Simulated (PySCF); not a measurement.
C₂H₄F₂Si (SMILES C=C[SiH](F)F), singlet, at a GFN2-xTB geometry.

PySCF was given this input:
```python
from pyscf import gto, scf, cc

mol = gto.Mole()
mol.atom = '''
    Si    0.47489047   -0.31017260    0.29742177
    F     0.76406834    1.21301576    0.69099637
    F     1.50738104   -0.55776084   -0.90061000
    C    -1.27617208   -0.48532454   -0.33854693
    C    -2.24938366    0.38729854   -0.11418193
    H     0.89458061   -1.13472455    1.40618836
    H    -1.50102596   -1.36639331   -0.92787210
    H    -2.08561154    1.28094004    0.46584414
    H    -3.24611965    0.25345593   -0.50516931
'''
mol.basis = 'def2-svp'
mol.verbose = 4
mol.max_memory = 1800
mol.build()

mf = scf.RHF(mol)
mf.kernel()

mycc = cc.CCSD(mf, frozen=9)
mycc.kernel()
print('E(CCSD) = %.10f' % mycc.e_tot)
```

Q: What is the computed MP2 correlation energy (CCSD/def2-SVP (PySCF))?

A: -0.7237 Eh

Q: Give the coupled-cluster correlation energy (without the perturbative part) at the level CCSD/def2-SVP.

A: -0.7603 Eh

Q: Give the SCF-reference HOMO energy at the level CCSD/def2-SVP.

A: -11.11 eV

Q: What number of basis functions does CCSD/def2-SVP give?

A: 94
